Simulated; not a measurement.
All-electron atom: Og in [Rn] 5f14 6d9 7s2 7p6 6f1 (a chosen configuration; the ground configuration is not known). All-electron calculation, scalar-relativistic Kohn-Sham, Wu-Cohen GGA, spin-polarised, spherical densities, point nucleus; open shells are filled with parallel spins first (spin-orbit coupling, left out, can overturn this in heavy ions). Program: a radial shooting solver on a logarithmic mesh with Libxc functionals.

Radial electron density D(r) = 4 pi r^2 rho(r):

r (bohr)   D(r) (e/bohr)    spin D(r)
0.0005125          59.34  -0.00000318
0.000616           69.64  -0.00000370
0.0007405          81.29  -0.00000428
0.0008972          94.87  -0.00000494
0.001078           109.1  -0.00000563
0.001296           124.4  -0.00000636
0.001558           140.1  -0.00000712
0.001873           155.8  -0.00000791
0.002251           170.4  -0.00000873
0.002728           183.4  -0.00000965
0.003279           192.3   -0.0000106
0.003941           196.6   -0.0000114
0.004738           195.4   -0.0000114
0.005695           188.6  -0.00000814
0.006845           177.8   0.00000530
0.008294           165.3    0.0000501
0.00997            157.1     0.000170
0.01198            157.9     0.000470
0.0144             171.3      0.00118
0.01731            196.6      0.00274
0.02081            226.5      0.00596
0.02502            248.6       0.0121
0.03031            250.7       0.0235
0.03644            231.3       0.0403
0.0438             206.3       0.0617
0.05264            199.1       0.0811
0.06328            219.7       0.0863
0.07606            247.9       0.0652
0.09216            247.2       0.0215
0.1108             210.8     -0.00379
0.1332             178.1       0.0319
0.1601             183.0        0.115
0.1924             200.1        0.149
0.2313             179.2       0.0712
0.2802             122.7     -0.00120
0.3368             88.00        0.113
0.4049             86.82        0.295
0.4866             86.33        0.247
0.585              69.10       0.0231
0.7031             48.39       0.0686
0.852              34.36        0.568
1.024              25.42         1.05
1.231              17.70         1.10
1.48               11.77        0.771
1.779              8.033        0.383
2.138              5.586        0.132
2.57               3.592       0.0245
3.114              1.869     -0.00532
3.743             0.7616     -0.00543
4.499             0.2308    -0.000296
5.407            0.05376      0.00398
6.5              0.01502      0.00797
7.813            0.01665       0.0160
9.467            0.03071       0.0307
11.38            0.05257       0.0526
13.68            0.07629       0.0763
16.44            0.08568       0.0857
19.76            0.05871       0.0587
23.75            0.02088       0.0209
28.78           0.004914      0.00491
34.6           0.0007122     0.000712

D(r) has 6 maxima, at r = 0.00417, 0.0280, 0.0837, 0.195, 0.446, 16.1 bohr, and minima at 0.0108, 0.0502, 0.142, 0.368, 6.93 bohr, inside which lie 1.75, 10.31, 30.19, 62.97, 117.02 electrons.

The run behind this took 0.74 s on one thread (processor not recorded).
